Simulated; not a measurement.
Values are calculated unless marked as measured or tabulated.
Question: These are the eigenvalues of the occupied orbitals of an atom or ion with whole-number occupations (eV). Level of theory: Dirac Kohn-Sham, XLYP, spin-unpolarised, spherical densities, point nucleus (a radial shooting solver on a logarithmic mesh with Libxc functionals).

orbital  eigenvalue
1s1/2     -109840.9
2s1/2     -20351.66
2p1/2     -19606.49
2p3/2     -16170.35
3s1/2     -5104.908
3p1/2     -4767.471
3p3/2     -3980.429
3d3/2     -3443.568
3d5/2     -3282.164
4s1/2     -1288.803
4p1/2     -1138.044
4p3/2     -935.2095
4d3/2     -694.3445
4d5/2     -656.8583
4f5/2     -340.8901
4f7/2     -331.3361
5s1/2     -289.8468
5p1/2     -232.5505
5p3/2     -186.1288
5d3/2     -102.6706
5d5/2      -95.8885
6s1/2      -55.3743
6p1/2      -39.2033
6p3/2      -31.6780
6d3/2      -13.9564
5f5/2      -13.5774

Which element is it, and in what charge state? The configuration may be excited. Open shells, if any, fill j = l - 1/2 first.

Answer: Z = 90, thorium, charge +2: Th2+ in [Rn] 5f1 6d1. The list shows which subshells hold electrons but not how many an open one holds; the 1s level, -4036.6 hartree, gives Z - s = 89.9 by -(Z - s)^2/2, which with screening and relativity narrows Z to a few neighbours, and the depths of the outer levels then fix element, charge and occupations together.

The run behind this took 0.25 s of wall time on one thread (processor not recorded).
